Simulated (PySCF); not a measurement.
## Finite-field polarisability of S⁺ (sulfur, charge +1)

[Ne] 3s2 3p3, high-spin 4S determinant. Computed with PySCF 2.14 in aug-cc-pCVTZ-DK with one added diffuse shell each of s, p, d, f type (9s8p6d4f, 91 functions), with the spin-free X2C one-electron Hamiltonian (Gaussian nucleus). Frozen: [Ne]. Energy changes in a uniform field (μhartree):

```csv
axis,F (au),HF,MP2,CCSD,CCSD(T)
x,0.0043,-100.716,-97.839,-97.527,-97.493
x,0.0086,-402.953,-391.455,-390.206,-390.068
```

Task: Derive α along x at CCSD(T) from the two fields.

Result: With ΔE = −αF²/2 − γF⁴/24, α = −(16 ΔE(F) − ΔE(2F))/(6F²) = 10.54 bohr³.

Task: And the mean polarisability at each level?

Result: HF 10.89, MP2 10.58, CCSD 10.55, CCSD(T) 10.54 bohr³.

The same two fields give the second hyperpolarisability, to two digits from the fit; its basis error is larger: HF 530, MP2 580, CCSD 560, CCSD(T) 560 au.
